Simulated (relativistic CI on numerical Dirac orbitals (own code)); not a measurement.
**Charge states of radium**

Calculated at this level of theory: Dirac-Coulomb-Breit CI, orbitals from a KLI potential per configuration, model QED, valence Slater integrals scaled by 0.9 (own radial code, finite nucleus).

Each species is treated in one configuration, given outside its closed core. Radial values are for the open shell of highest l, unscaled and averaged over j; ζ includes the Breit term. Labels give the leading LS character, summed over repeated terms.

```tsv
Ion	Configuration	Its lowest level	LS weight (%)	F² (cm⁻¹)	F⁴ (cm⁻¹)	g_J	g√(J(J+1))	⟨r⟩ (bohr)	⟨r²⟩ (bohr²)
Ra	7s²	¹S0	100				0.00		
Ra+	7s	²S1/2	100			2.002	1.73	4.458	22.23
Ra2+	4f¹⁴5d¹⁰6s²6p⁶	¹S0	100				0.00		
Ra3+	4f¹⁴5d¹⁰6s²6p⁵	²P°3/2	100			1.334	2.58	2.002	4.494
Ra4+	4f¹⁴5d¹⁰6s²6p⁴	³P2	75	55630		1.376	3.37	1.946	4.228
Ra5+	4f¹⁴5d¹⁰6s²6p³	J = 3/2 (mixed)	40	57230		1.466	2.84	1.895	4
Ra6+	4f¹⁴5d¹⁰6s²6p²	³P0	76	58710			0.00	1.848	3.8
Ra7+	4f¹⁴5d¹⁰6s²6p	²P°1/2	100			0.665	0.58	1.805	3.622
Ra8+	4f¹⁴5d¹⁰6s²	¹S0	100				0.00		
Ra9+	4f¹⁴5d¹⁰6s	²S1/2	100			2.002	1.73	1.508	2.52
Ra10+	4f¹⁴5d¹⁰	¹S0	100				0.00		
Ra11+	4f¹⁴5d⁹	²D5/2	100			1.199	3.55	0.948	1.013
Ra12+	4f¹⁴5d⁸	³F4	91	113000	77330	1.226	5.48	0.9344	0.9831
Ra13+	4f¹⁴5d⁷	⁴F9/2	68	114600	78560	1.253	6.23	0.9216	0.9553
Ra14+	4f¹⁴5d⁶	J = 4 (mixed)	46	116100	79750	1.314	5.88	0.9093	0.9292
Ra15+	4f¹⁴5d⁵	J = 5/2 (mixed)	31	117600	80890	1.484	4.39	0.8975	0.9047
Ra16+	4f¹⁴5d⁴	³P0	56	119100	82000		0.00	0.8862	0.8816
Ra17+	4f¹⁴5d³	⁴F3/2	55	120500	83080	0.656	1.27	0.8753	0.8597
Ra18+	4f¹⁴5d²	³F2	78	121900	84120	0.751	1.84	0.8648	0.8389
Ra19+	4f¹⁴5d	²D3/2	100			0.798	1.55	0.8546	0.8191
Ra20+	4f¹⁴	¹S0	100				0.00		
Ra21+	4d¹⁰4f¹⁴5s²5p⁵	²P°3/2	100			1.332	2.58	0.7526	0.6328
Ra22+	4d¹⁰4f¹⁴5s²5p⁴	³P2	70	141900		1.348	3.30	0.7464	0.6224
Ra23+	4d¹⁰4f¹⁴5s²5p³	J = 3/2 (mixed)	47	142900		1.370	2.65	0.7403	0.6122
```

Cost: 24 timed runs behind this needed 0.17 to 0.3 s of wall time each (median 0.21 s), on one thread (processor not recorded).
